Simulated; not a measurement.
`[GeH3][Te][GeH3]` + `CCO` → `CC[O][GeH3]` + `[GeH3][TeH]`  (ligand exchange at a Ge–Te bond)

Computed with an electronic-structure code on PBE0-D4/def2-TZVP structures; ΔE is electronic, products minus reactants. CBS: MP2 limit from def2 TZ/QZ plus the TZ coupled-cluster correction, frozen cores. Functionals use def2-TZVPP. B3LYP here is the variant with VWN-RPA as its local correlation; programs differ in this. HSE06 is defined as in plane-wave codes. Elements past krypton have def2 core potentials. For Ge, Te outer-core shells are correlated without core-valence functions, which leaves a few kJ/mol of doubt a bond. Scalar relativity is left out up to krypton. Each species was taken in one conformer, which may not be the lowest.

| level | ΔE (kcal/mol) | difference from CCSD(T)/CBS |
| --- | --- | --- |
| LDA (SPW92) | 11.7 | 0.1 |
| PBE-D4 | 12.7 | 1.1 |
| revPBE-D4 | 11.9 | 0.3 |
| BLYP-D4 | 10.0 | -1.6 |
| r2SCAN-D4 | 11.1 | -0.5 |
| B97M-V | 7.6 | -4.0 |
| PBE0-D4 | 13.2 | 1.6 |
| r2SCANh-D4 | 11.6 | 0.0 |
| r2SCAN0-D4 | 12.2 | 0.6 |
| HSE06-D4 | 13.4 | 1.8 |
| BHLYP-D4 | 11.3 | -0.3 |
| CAM-B3LYP-D4 | 9.0 | -2.6 |
| ωB97X-V | 9.8 | -1.8 |
| ωB97M-V | 10.8 | -0.8 |
| B2PLYP | 9.9 | -1.7 |
| PBE-QIDH | 12.2 | 0.6 |
| revPBE | 12.3 | 0.7 |
| BLYP | 9.3 | -2.3 |
| r2SCAN | 11.1 | -0.5 |
| PBE0 | 12.8 | 1.2 |
| B3LYP | 9.9 | -1.7 |
| r2SCANh | 11.5 | -0.1 |
| r2SCAN0 | 12.1 | 0.5 |
| HSE06 | 12.9 | 1.3 |
| BHLYP | 9.7 | -1.9 |
| LC-ωPBE | 10.6 | -1.0 |
| RPA@PBE/def2-TZVPP | 8.3 | -3.3 |
| HF/def2-SVP | 8.7 | -2.9 |
| MP2/def2-SVP | 9.6 | -2.0 |
| CCSD/def2-SVP | 8.7 | -2.9 |
| CCSD(T)/def2-SVP | 8.7 | -2.9 |
| HF/def2-TZVPP | 8.4 | -3.2 |
| MP2/def2-TZVPP | 11.3 | -0.3 |
| CCSD/def2-TZVPP | 9.5 | -2.1 |
| CCSD(T)/def2-TZVPP | 9.7 | -1.9 |
| HF/def2-QZVPP | 8.2 | -3.4 |
| MP2/def2-QZVPP | 12.4 | 0.8 |
| SCS-MP2/def2-QZVPP | 10.4 | -1.2 |
| HF/CBS(def2) | 8.2 | -3.4 |
| CCSD/CBS(def2) | 11.4 | -0.2 |
| CCSD(T)/CBS | 11.6 | 0 |

Largest T1 diagnostic among the species: 0.011.

At CCSD(T), def2-SVP lies −2.9 kcal/mol from the extrapolated value and def2-TZVPP −1.9 kcal/mol. Leaving LDA and LC-ωPBE aside and taking each functional with its dispersion term where it has one, the values spread over 5.8 kcal/mol, from B97M-V to HSE06-D4.

CCSD(T)/CBS has its own doubt, a few kJ/mol and more with outer-core shells, so smaller differences from it don't rank the levels.

Wall-clock times of runs on species here (6 to 12 atoms): BLYP-D4/def2-TZVPP single point (4 runs), 1.2 to 2.2 s each; BHLYP-D4/def2-TZVPP single point (4 runs), 2.3 to 3.6 s each; B3LYP-D4/def2-TZVPP single point (4 runs), 2.5 to 5.5 s each; r2SCAN0-D4/def2-TZVPP single point (4 runs), 3.1 to 6 s each; wB97M-V/def2-TZVPP single point (4 runs), 7 to 13 s each; PBE0-D4/def2-TZVP vibrational analysis (4 runs), 58 s to 2.9 min each. They ran on 2 to 4 threads of Arm Neoverse V1 (where recorded). Some hosts were shared with other jobs. The program was a development build.
